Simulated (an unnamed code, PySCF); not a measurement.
C$_{4}$H$_{12}$AlFO, singlet, geometry from GFN2-xTB (such geometries of metal compounds can be far from the true shape), with bond 16-11 at 2.4 times its length. Base run: PySCF with CASSCF(4,6)/STO-3G.

PySCF was given this input:
```python
from pyscf import gto, scf, mcscf
import numpy

mol = gto.Mole()
mol.atom = '''
    Al   -0.082258    0.802109    0.338598
    F     1.432364    1.385415   -0.059504
    C    -0.393508    0.328214    2.263329
    H    -1.439331    0.103648    2.490118
    H    -0.131619    1.174118    2.904661
    H     0.192448   -0.515916    2.641609
    C    -1.607130    1.447337   -0.794816
    H    -2.539432    0.890946   -0.664171
    H    -1.394543    1.444392   -1.868973
    H    -1.850150    2.484530   -0.549956
    C     1.361467   -1.430184   -1.191232
    O     0.247704   -0.977110   -0.453807
    C    -0.772480   -1.935711   -0.316628
    H     1.066246   -1.705579   -2.208154
    H     2.068246   -0.604894   -1.226096
    H     2.473237   -3.497653   -0.013819
    H    -0.404425   -2.823561    0.206416
    H    -1.167122   -2.227564   -1.294433
    H    -1.558677   -1.465703    0.269923
'''
mol.basis = 'sto-3g'
mol.charge = 0
mol.spin = 0
mol.verbose = 4
mol.build()

mf = scf.RHF(mol)
mf.kernel()
mc = mcscf.CASSCF(mf, 6, 4)
mc.fix_spin_(ss=0.0)
mc.kernel()
occ = numpy.linalg.eigvalsh(mc.fcisolver.make_rdm1(mc.ci, mc.ncas, mc.nelecas))[::-1]
ss = mc.fcisolver.spin_square(mc.ci, mc.ncas, mc.nelecas)[0]
print('natural occupations', occ.round(4), ' <S^2>', round(ss, 4))
```

Programs used: unnamed code, PySCF; a row that names a program was run with it.

The base run was repeated with changes; each row names its change, and settings that it needs were set with it.

```tsv
change	ΔE vs base (mEh)	natural occupations	<S^2> of the state
base	0.000	1.98 1.30 0.70 0.02 0.00 0.00	0.00
conv_tol = 1e-5	0.667	1.98 1.30 0.70 0.02 0.00 0.00	0.00
state_average = 2 states	[?]	-	-
code = unnamed; correction = SC-NEVPT2, all electrons	-272.8	-	-
fix_spin_ = off	0.000	1.98 1.30 0.70 0.02 0.00 0.00	0.00
active space = 2 electrons, 4 orbitals	13.358	1.30 0.70 0.00 0.00	0.00
orbitals = fixed (CASCI); correction = SC-NEVPT2	-274.6	2.00 1.31 0.69 0.00 0.00 0.00	0.00
start = MP2 natural orbitals	[?]	1.98 1.30 0.70 0.02 0.00 0.00	0.00
orbitals = fixed (CASCI)	[?]	2.00 1.31 0.69 0.00 0.00 0.00	0.00
active space = 2 electrons, 2 orbitals	13.366	1.30 0.70	0.00
solver = newton	0.000	1.98 1.30 0.70 0.02 0.00 0.00	0.00
```

**Question.** Complete the blanks.

**Answer.** 
- state_average = 2 states, ΔE vs base (mEh): 24.870
- start = MP2 natural orbitals, ΔE vs base (mEh): -5.179
- orbitals = fixed (CASCI), ΔE vs base (mEh): 22.297

Active orbitals are taken around the Fermi level unless the row says otherwise; CASSCF can end in different local minima, and two programs can end on different orbitals. State-averaged rows give the lowest state.

The unnamed code warned in this series: other orbitals give a lower active-space energy.
